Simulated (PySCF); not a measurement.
Al(H)(OH)2(NH3) (AlH₆NO₂), SMILES N.[OH][AlH][OH] (of its parts, which are bonded in the computed structure), neutral, multiplicity 1. Atoms are numbered in the order given.

```xyz
10

Al     0.4533     0.3038     0.0000
H      2.0482     0.3700     0.0000
O     -0.3702     0.6357     1.4972
H     -0.2946     1.4564     1.9895
O     -0.3702     0.6357    -1.4972
H     -0.2946     1.4564    -1.9895
N     -0.1012    -1.6445     0.0000
H     -0.6815    -1.7744    -0.8330
H      0.6440    -2.3422     0.0000
H     -0.6815    -1.7744     0.8330
```
Charge 0, spin multiplicity 1.

Geometry optimised at B3LYP-D3(BJ)/def2-SVP. Other conformers were not sampled.

Calculation: PBE0/pcSseg-1 (PySCF).

GIAO shieldings, no solvent; atoms alike by connectivity are averaged. δ = σ(ref) − σ: ¹H against TMS (σ = 31.56 ppm); ¹⁷O against H2O (σ = 334.2 ppm); ¹⁵N against NH3 (σ = 267.4 ppm), references at their B3LYP-D3(BJ)/def2-TZVP geometries, non-relativistic.

```csv
atoms,nucleus,count,δ (ppm)
H2,¹H,1,4.17
"H8, H9, H10",¹H,3,2.41
"H4, H6",¹H,2,…
"O3, O5",¹⁷O,2,35.5
N7,¹⁵N,1,…
```

Question: What belongs in the gaps? (An estimate is asked for; the answer gives what the named calculation found.)

Answer: 
- N7, δ (ppm): 38.0
- H4, H6, δ (ppm): 1.09
